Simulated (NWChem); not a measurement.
System meant: CH3NO3Si; SMILES O[Si]1(O)N=CO1

NWChem input:

```
start job
memory heap 200 mb stack 900 mb global 1100 mb
geometry units angstroms noautosym nocenter noautoz
  O      0.040301     1.358753    -1.301156
  Si    -0.068764     0.350077    -0.003881
  O     -0.029404     1.355013     1.300587
  N     -1.149858    -1.079212     0.028583
  C     -0.027992    -1.732066     0.008921
  O      1.123310    -0.976182    -0.029104
  H      0.183086     0.928131    -2.161460
  H     -0.356864     0.963826     2.129022
  H      0.112695    -2.833574     0.021463
end
basis spherical
  O library def2-svp
  Si library def2-svp
  N library def2-svp
  C library def2-svp
  H library def2-svp
end
dft
  xc m06-l
  iterations 150
end
property
  shielding
end
task dft property
```

End of the output:

```
 Vector   30  Occ=0.000000D+00  E= 5.627245D-02
              MO Center= -1.4D-01,  6.9D-01,  2.2D-01, r^2= 6.8D+00
   Bfn.  Coefficient  Atom+Function         Bfn.  Coefficient  Atom+Function
  ----- ------------  ---------------      ----- ------------  ---------------
    95      0.914343  8 H  s                 90     -0.805988  7 H  s
    35     -0.496231  3 O  s                  3      0.439161  1 O  s
    25      0.297202  2 Si px                41     -0.272691  3 O  pz
     9     -0.240780  1 O  pz                38     -0.189706  3 O  pz
     6     -0.167854  1 O  pz                49      0.165007  4 N  s

 center of mass
 --------------
 x =  -0.00506276 y =   0.01332894 z =  -0.00156513

 moments of inertia (a.u.)
 ------------------
         725.669463726884           1.823534221047          12.825280244108
           1.823534221047         366.004388128613           1.091168568541
          12.825280244108           1.091168568541         638.586238687966

     Multipole analysis of the density
     ---------------------------------

     L   x y z        total         alpha         beta         nuclear
     -   - - -        -----         -----         ----         -------
     0   0 0 0     -0.000000    -27.000000    -27.000000     54.000000

     1   1 0 0      0.140251      0.227994      0.227994     -0.315737
     1   0 1 0     -0.371167     -0.103619     -0.103619     -0.163928
     1   0 0 1     -0.032758      0.030000      0.030000     -0.092759

     2   2 0 0    -34.121158    -52.082363    -52.082363     70.043568
     2   1 1 0     -1.519711      0.143617      0.143617     -1.806945
     2   1 0 1     -1.413249      3.521333      3.521333     -8.455915
     2   0 2 0    -31.345820   -149.177327   -149.177327    267.008834
     2   0 1 1      0.082074      0.327440      0.327440     -0.572806
     2   0 0 2    -22.391780    -76.000987    -76.000987    129.610194

          -----------------------------------------
          Chemical Shielding Tensors (GIAO, in ppm)
          -----------------------------------------

 ------------------------------------------------------------------------
  xm06: d2 not coded                    0
 ------------------------------------------------------------------------
 ------------------------------------------------------------------------
  current input line :
    28: task dft property
 ------------------------------------------------------------------------
 ------------------------------------------------------------------------
 This error has not yet been assigned to a category
 ------------------------------------------------------------------------
 For more information see the NWChem manual at https://nwchemgit.github.io

0: xm06: d2 not coded:Received an Error in Communication
```

Q: Can this run be used? If not, why, and what is the fix?

A: The run crashed. Cause: this functional's second derivatives, which shieldings need, aren't coded here; the fix takes a hybrid GGA instead. This input runs:
```
start job
memory heap 200 mb stack 900 mb global 1100 mb
geometry units angstroms noautosym nocenter noautoz
  O      0.040301     1.358753    -1.301156
  Si    -0.068764     0.350077    -0.003881
  O     -0.029404     1.355013     1.300587
  N     -1.149858    -1.079212     0.028583
  C     -0.027992    -1.732066     0.008921
  O      1.123310    -0.976182    -0.029104
  H      0.183086     0.928131    -2.161460
  H     -0.356864     0.963826     2.129022
  H      0.112695    -2.833574     0.021463
end
basis spherical
  * library def2-svp
end
dft
  xc pbe0
  iterations 150
end
property
  shielding
end
task dft property
```
It converges to -609.13306 Ha (PBE0/def2-SVP, GIAO).
